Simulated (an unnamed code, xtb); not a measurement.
**C2H7BGe: where a starting geometry ends**

The starting geometry of this gas-phase singlet was built from a drawn formula by distance geometry and a force field; its bonds are those of `[BH2-]1[CH+][CH2][GeH2]1`.

```xyz
11

C    -0.7122    3.0332    1.5224
C    -1.1998    2.7539    0.0743
B    -0.5732    1.4576    1.6966
Ge   -1.1084    0.8329   -0.0568
H     0.5726    1.1906    1.9826
H    -1.3096    1.0653    2.5921
H    -0.5448    3.8864    2.0794
H    -0.5336    3.1989   -0.6768
H    -2.2274    3.1557   -0.0923
H    -0.0131    0.2745   -0.9343
H    -2.5630    0.1438   -0.0306
```

**Question.** Predict what it relaxes into with r2SCAN-D4/def2-SVP.

**Answer.** It rearranges to `[BH]1C[CH2][GeH2]1`. Contacts that open: B3–H6 (1.22 → 2.09 Å). Contacts that close: C1–H6 (2.32 → 1.12 Å).

The energy falls by 3.27 eV over 23 steps:

```
step  E − E(last) (eV)
   1             3.270
   3             1.541
   6             1.250
   8             1.053
  11             0.372
  13             0.224
  16             0.038
  18             0.005
  21             0.000
  23             0.000
```

Final geometry (Å):

```xyz
11

C    -0.8723    2.6657    1.6013
C    -1.3119    2.7179    0.1107
B    -0.0779    1.3127    1.6808
Ge   -1.0041    0.7465   -0.0961
H     0.7377    0.9321    2.4843
H    -1.7582    2.4210    2.2365
H    -0.4570    3.5903    2.0438
H    -0.5747    3.2664   -0.4973
H    -2.3066    3.1458   -0.0894
H    -0.2789    0.2573   -1.3649
H    -2.3087   -0.0630    0.0467
```

From the same start GFN2-xTB ends elsewhere, differing in C1–Ge4 (2.33 against 2.57 Å here), C1–H6 (2.37 against 1.12 Å here), C2–Ge4 (2.71 against 2.01 Å here), B3–H6 (1.18 against 2.09 Å here).

No frequencies were run, so the end isn't proven a minimum. Run with the unnamed code, 3.9 min on 2 threads of AMD EPYC (Zen 3), on a shared host.
